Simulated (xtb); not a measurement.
Intended: C2H3N3, charge -1, doublet, at a GFN2-xTB geometry (a state made from the parent by changing its charge; the spin is typed, not shown lowest), GFN2-xTB run with xtb 6.7.1.

Input for xtb:
```
$ xtb mol.xyz --gfn 2 --chrg -1 --uhf 1 --json

# file mol.xyz
7

C     1.10860021   -0.01508195   -0.12797439
N     0.44625517    1.13489611   -0.13199815
C    -0.83601278    0.76774927    0.12797594
N    -0.93232351   -0.66726295    0.22383552
N     0.40632925   -1.13732239    0.03728586
H     2.18355403   -0.05782841   -0.26050758
H    -1.68976664    1.35226865   -0.19430976
H    -1.57113837   -1.12261954   -0.44905469
```

Output, abridged:

```
   ID    Z sym.   atoms
    1    6 C      1, 3
    2    7 N      2, 4, 5
    3    1 H      6, 7

           -------------------------------------------------
          |                Calculation Setup                |
           -------------------------------------------------

           -------------------------------------------------
          |                 G F N 2 - x T B                 |
           -------------------------------------------------

          ...................................................
          :                      SETUP                      :
          :.................................................:
          :  # basis functions                  22          :
          :  # atomic orbitals                  22          :
          :  # shells                           12          :
          :  # electrons                        26          :
          :  max. iterations                   250          :
          :  Hamiltonian                  GFN2-xTB          :
          :  restarted?                      false          :
          :  GBSA solvation                  false          :
          :  PC potential                    false          :
          :  electronic temp.          300.0000000     K    :
          :  accuracy                    1.0000000          :
          :  -> integral cutoff          0.2500000E+02      :
          :  -> integral neglect         0.1000000E-07      :
          :  -> SCF convergence          0.1000000E-05 Eh   :
          :  -> wf. convergence          0.1000000E-03 e    :
          :  Broyden damping             0.4000000          :
          :  net charge                         -1          :
          :  unpaired electrons                  1          :
          ...................................................

 iter      E             dE          RMSdq      gap      omega  full diag
   1    -14.3607524 -0.143608E+02  0.387E+00    4.10       0.0  T
   2    -14.3666283 -0.587593E-02  0.247E+00    4.22       1.0  T
   3    -14.3659408  0.687499E-03  0.847E-01    3.92       1.0  T
   4    -14.3677548 -0.181396E-02  0.283E-01    3.95       1.0  T
   5    -14.3680580 -0.303213E-03  0.911E-02    3.93       1.0  T
   6    -14.3680661 -0.808692E-05  0.224E-02    3.94       1.7  T
   7    -14.3680666 -0.482691E-06  0.974E-03    3.94       3.9  T
   8    -14.3680666 -0.397228E-07  0.172E-03    3.94      22.0  T
   9    -14.3680666 -0.108801E-07  0.490E-04    3.94      77.1  T
[...]
         :: total energy             -14.238119730372 Eh    ::
[...]
             Fermi-level           -0.0821669 Eh           -2.2359 eV

     #   Z          covCN         q      C6AA      α(0)
     1   6 C        3.117     0.129    25.018     8.193
     2   7 N        1.847    -0.396    31.232     8.283
     3   6 C        3.047     0.081    26.148     8.387
     4   7 N        1.996    -0.345    29.748     8.089
     5   7 N        1.934    -0.325    29.269     8.022
     6   1 H        0.925    -0.081     4.933     3.473
     7   1 H        0.925    -0.064     4.453     3.300

 Mol. C6AA /au·bohr⁶  :        952.546001
 Mol. C8AA /au·bohr⁸  :      21483.410115
 Mol. α(0) /au        :         47.746114

Wiberg/Mayer (AO) data.
largest (>0.10) Wiberg bond orders for each atom

 ---------------------------------------------------------------------------
     #   Z sym  total        # sym  WBO       # sym  WBO       # sym  WBO
 ---------------------------------------------------------------------------
     1   6 C    3.969 --     5 N    1.505     2 N    1.386     6 H    0.955
     2   7 N    2.976 --     1 C    1.386     3 C    1.385     4 N    0.106
     3   6 C    3.950 --     4 N    1.457     2 N    1.385     7 H    0.964
     4   7 N    2.922 --     3 C    1.457     5 N    1.259     2 N    0.106
     5   7 N    2.962 --     1 C    1.505     4 N    1.259
     6   1 H    0.993 --     1 C    0.955
     7   1 H    0.996 --     3 C    0.964
 ---------------------------------------------------------------------------

Topologies differ in total number of bonds
Writing topology from bond orders to xtbtopo.mol

molecular dipole:
                 x           y           z       tot (Debye)
 q only:        0.038       0.243      -0.018
   full:        0.151       0.582      -0.106       1.550
molecular quadrupole (traceless):
                xx          xy          yy          xz          yz          zz
 q only:       -0.690      -0.869      -2.666       0.472       0.795       3.356
  q+dip:        0.948      -2.695      -4.999       1.054       0.936       4.051
   full:        0.751      -2.860      -5.883       1.096       1.239       5.132

           -------------------------------------------------
          | TOTAL ENERGY              -14.238119730372 Eh   |
          | GRADIENT NORM               0.138567318991 Eh/α |
          | HOMO-LUMO GAP               3.936494308909 eV   |
           -------------------------------------------------

normal termination of xtb
```

### Question
What went wrong, and how is it mended?

### Answer
The first line of the XYZ file counts one atom too few. The run ends without an error, but with the wrong result: -14.23812 Eh against -14.68214 Eh for the correct input (278.6 kcal/mol). Signs: gap 3.94 eV in place of 2.02 eV; gradient norm 0.139 Eh/bohr in place of 0.000 Eh/bohr. Mend: give the true count.
```diff
 # file mol.xyz
-7
+8
```
